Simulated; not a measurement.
Problem. Coherent X-ray form factor from a spherical all-electron density. Method: scalar-relativistic Kohn-Sham, exchange-only PBE, spin-unpolarised, spherical densities, point nucleus; computed with a radial shooting solver on a logarithmic mesh with Libxc functionals.

sin(theta)/lambda (1/angstrom)  f0 (electrons)
0.05                                    99.969
0.1                                     97.150
0.15                                    93.144
0.2                                     88.520
0.25                                    83.675
0.3                                     78.873
0.4                                     70.021
0.5                                     62.568
0.6                                     56.454
0.8                                     47.172
1                                       40.460
1.25                                    34.185
1.5                                     29.184
2                                       21.380

The species is in the configuration that NIST lists as its ground one. Which atom or ion scatters so?

Solution. The lawrencium ion Lr2+, [Rn] 5f14 7s1. Extrapolating in s^2 from the first two rows gives f0(0) = 100.9, near the electron count 101; among species with that count, the fall with angle is slower the higher Z, and the table is that of Z = 103; from so few rows the species is fixed only to a neighbour or two.

Time and hardware: the run behind this needed 0.19 s (wall time) on one thread (processor not recorded).
